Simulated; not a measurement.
All-electron atom: Xe in [Xe] (the NIST ground configuration).

Calculated with a radial shooting solver on a logarithmic mesh with Libxc functionals: Dirac Kohn-Sham, LDA (Slater exchange, Perdew-Wang correlation), spin-unpolarised, spherical densities, finite nucleus; Fermi nuclear charge, rms radius 4.7859 fm.

Energy parts (hartree):
part                        energy
total                  -7444.06210
kinetic                 7905.92445
electron-nucleus      -18106.14898
Hartree                 2937.35851
exchange-correlation    -181.19607

Orbitals (lengths in bohr, moments of r in powers of bohr; r(90%) holds 90 % of the orbital's charge):
orbital  occ.  eigenvalue (hartree)      <r^4>  r(90%)      <r>  small-component weight
1s1/2       2             -1260.746  2.442e-06  0.0480  0.02668                3.96e-02
2s1/2       2             -196.1832  0.0004123   0.177   0.1143                8.49e-03
2p1/2       2             -184.4165  0.0002621   0.158  0.09624                8.53e-03
2p3/2       4             -172.5028  0.0003168   0.166   0.1020                8.08e-03
3s1/2       2             -40.11109    0.01759   0.451   0.3066                2.53e-03
3p1/2       2             -35.20902    0.01666   0.446   0.2965                2.47e-03
3p3/2       4             -32.94722    0.01928   0.462   0.3082                2.35e-03
3d3/2       4             -24.28455    0.01547   0.438   0.2789                2.23e-03
3d5/2       6             -23.80597    0.01620   0.443   0.2826                2.20e-03
4s1/2       2              -7.23070     0.4967    1.03   0.7170                7.42e-04
4p1/2       2              -5.49397     0.6114    1.09   0.7460                6.79e-04
4p3/2       4              -5.03876     0.7100    1.13   0.7743                6.39e-04
4d3/2       4              -2.22567      1.338    1.33   0.8715                4.95e-04
4d5/2       6              -2.15232      1.409    1.34   0.8826                4.85e-04
5s1/2       2              -0.73329      23.61    2.71    1.856                1.34e-04
5p1/2       2              -0.34039      55.29    3.35    2.228                9.27e-05
5p3/2       4              -0.29377      69.47    3.55    2.351                8.33e-05

The highest occupied level is 5p3/2 at -7.994 eV. The density falls to 0.001 e/bohr^3 at r = 4.42 bohr. The electron density at the nucleus is 2.705e+05 e/bohr^3. Summed over all electrons, <r^2> = 60.92 bohr^2, which gives a Langevin (diamagnetic) susceptibility term of -48.2 x 10^-6 cm^3/mol.

The calculation behind this took 0.11 s on one thread (processor not recorded).
